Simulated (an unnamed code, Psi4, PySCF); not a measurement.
C3H7O, doublet, geometry from GFN2-xTB. Base run: B3LYP5/def2-SVP run with PySCF.

The PySCF input:
```python
from pyscf import gto, scf, dft

mol = gto.Mole()
mol.atom = '''
    O     0.00603261    1.39945068    0.10521327
    C    -0.01052600    0.01737478    0.17269437
    H     0.91691624    1.70866002    0.14601563
    C    -1.34102772   -0.59836921   -0.06927069
    C     1.24583048   -0.72781260   -0.10982389
    H    -1.49928663   -0.83397408   -1.12962906
    H     1.48877769   -0.74519186   -1.18250461
    H    -2.11939352    0.09363073    0.24088969
    H     2.09395553   -0.27939847    0.41110616
    H    -1.43953471   -1.52700685    0.49162855
    H     1.14464384   -1.75948281    0.21918865
'''
mol.basis = 'def2-svp'
mol.spin = 1
mol.verbose = 4
mol.build()

mf = dft.UKS(mol)
mf.xc = 'b3lyp5'
mf.kernel()
```

The same geometry, method and basis name were run in the unnamed code and Psi4 and PySCF, at each program's defaults and at the settings that a row names. The base is PySCF at its defaults. Differences at the defaults can come from grids, fitting, cores and function types together.

```
code and settings                                                                             ΔE vs base (µEh)  basis functions      E (Eh)  SCF cycles  dipole (D)
--------------------------------------------------------------------------------------------  ----------------  ---------------  ----------  ----------  ----------
PySCF, defaults (exact integrals, its default grid, spherical functions)                                   0.0               91  -193.43856          11        1.43
Psi4, defaults (density fitting with its default set, its default grid, spherical functions)             -47.8               91  -193.43861           9        1.43
unnamed code, defaults (factorised integrals, its default grid, spherical functions)                             6.1               91  -193.43856           -           -
PySCF, density fitting with def2-universal-jkfit                                                         -50.6               91  -193.43861          11        1.43
PySCF, fine grid                                                                                           2.9               91  -193.43856          11        1.43
Psi4, exact integrals, spherical functions, fine grid                                                      2.9               91  -193.43856          13        1.43
unnamed code, high accuracy                                                                                      2.9               91  -193.43856           -           -
```

Open shells are given as the SCF converged; they aren't shown to be the lowest states, and a large step between rows can be another state.
